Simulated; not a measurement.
**Calibrating B3LYP-D4/def2-TZVPP on molecular compounds of N**

The vertical ionisation energy (cation less neutral) in eV of 6 molecular compounds of N: x at B3LYP-D4/def2-TZVPP, y at CCSD(T)/def2-TZVPP. Shapes, held fixed at every level: PBE0-D4/def2-TZVP. Flexible molecules stand in one conformer, not always the lowest. Programs: an electronic-structure code.

| molecule | x (eV) | y (eV) |
| --- | --- | --- |
| C4H12ClNSi (SMILES CC(C)N(C)[SiH2]Cl) | 8.64 | 8.73 |
| C2H9GeN (SMILES CC[NH][GeH3]) | 8.78 | 8.85 |
| C2H10BNSi2 (SMILES BN(C=C)[SiH2][SiH3]) | 8.92 | 9.08 |
| C2H8BNSi (SMILES BN([SiH3])C=C) | 9.10 | 9.20 |
| C3H14BNSi2 (SMILES BN([SiH2]C)[SiH](C)C) | 9.62 | ? |
| CH10BNSi2 (SMILES BN([SiH3])[SiH2]C) | 10.06 | 10.42 |

**Question.** Fit y = c + s·x to the known rows and predict y for C3H14BNSi2.

**Answer.** 
1. Means of the 5 rows: x = 9.1000, y = 9.256.
2. Σ(Δx)² = 1.268, Σ(Δx·Δy) = 1.521, so the slope is 1.521/1.268 = 1.1995.
3. Intercept: 9.256 − (1.1995) × 9.1000 = -1.659. The largest residual of the fit is 0.056.
4. C3H14BNSi2: -1.659 + 1.1995 × 9.62 = 9.88 eV.

CCSD(T)/def2-TZVPP gives 10.02 eV, so the prediction is off by -0.14 eV, more than the largest residual. Uncorrected, B3LYP-D4/def2-TZVPP misses C3H14BNSi2 by -0.40 eV, and the other rows by 0.16 on average. The line removes about 65 % of this miss. CH10BNSi2 lies far out in x and weighs most in the slope. Left out in turn, the other rows are missed by 0.07 eV on average, so much of the error is systematic among these molecules. Cations run unrestricted. Relativity is left out for Ge. Outer-core shells of Ge are correlated, in sets that cover them unevenly.

Wall time of the runs with 13 to 21 atoms in the input: B3LYP-D4/def2-TZVPP single point (6 runs), 3.3 to 11 s each on 2 to 4 threads, plus one NVIDIA H100 GPU for 5 of the runs; CCSD(T)/def2-TZVPP single point (6 runs), 5.5 to 23 s each on one NVIDIA H100 GPU, with 2 to 4 threads. They ran on 2 to 4 threads of AMD EPYC 7R13 (where recorded), plus one NVIDIA H100 GPU for 11 of the runs. Each time covers all that its run computed. Some hosts and some GPUs were shared, and the program was a development build.
